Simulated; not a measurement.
The same path of CH6Sn + H2O (11 atoms, charge 0, multiplicity 1) was run twice with different band settings. Lost on the way: Sn1–H2, O9–H11. Made: Sn1–O9, H2–H11.

All numbers below come from an electronic-structure code, RKS PBE-D4/def2-SVP.

Relaxed end points:

```xyz
11
Properties=species:S:1:pos:R:3
Sn 0.208 0.089 -0.092
H 0.225 -0.221 1.615
C 2.267 -0.007 -0.798
H 2.694 -1.007 -0.592
H 2.300 0.182 -1.889
H 2.878 0.759 -0.283
H -0.436 1.651 -0.429
H -0.693 -1.155 -0.894
O -2.731 0.032 1.093
H -2.795 -0.896 0.798
H -2.297 -0.057 1.962
```

```xyz
11
Properties=species:S:1:pos:R:3
Sn -0.296 0.141 -1.036
H -0.698 0.207 3.480
C 1.802 -0.136 -0.637
H 1.946 -1.157 -0.233
H 2.393 -0.020 -1.566
H 2.140 0.604 0.113
H -0.789 1.807 -1.117
H -0.842 -0.715 -2.448
O -1.144 -0.726 0.590
H -2.111 -0.587 0.592
H -0.780 -0.047 2.753
```

Common settings: spring 5.0 eV/Å²; optimiser quadratic models (default); start path through a guess of the saddle point; force threshold 0.05 eV/Å; iteration limit 60; end points relaxed.

| run | movable images | climbing image |
| --- | --- | --- |
| 1 | 5 | yes |
| 2 | 3 | no |

Task: What does each run give, and how far can it be trusted?

Result: Run 1: converged after 28 iterations, highest image 1.251 eV above the first end. A vibrational analysis at the climbing image gives one clearly imaginary mode, 1101i cm⁻¹: a first-order saddle point.
Run 2: converged after 16 iterations, highest image 0.473 eV above the first end. No image climbed, so the highest image needn't sit at the top of the path. A band with more images between the same ends climbed to 1.25 eV, so this one has probably stepped over the top. So few images can step over the top or miss a turn of the path.
The orbitals stay closed-shell, which can raise the energy where a bond breaks towards radicals; this wasn't checked here.

Wall times: PBE-D4/def2-SVP relaxation (2 runs, 11 atoms), 22 to 42 s each; PBE-D4/def2-SVP vibrational analysis, 66 s; PBE-D4/def2-SVP path search (2 runs, 11 atoms), 77 s to 3.5 min each. They ran on 2 threads of Arm Neoverse V1. Launch command: `dft run input.yaml --threads 2 --pin off --max-ram 3072MiB --backend cpu --events-out ev --progress --plain --runs-dir out`. Each time covers all that its run computed. The hosts were shared, so the times are rough. The program was a development build.
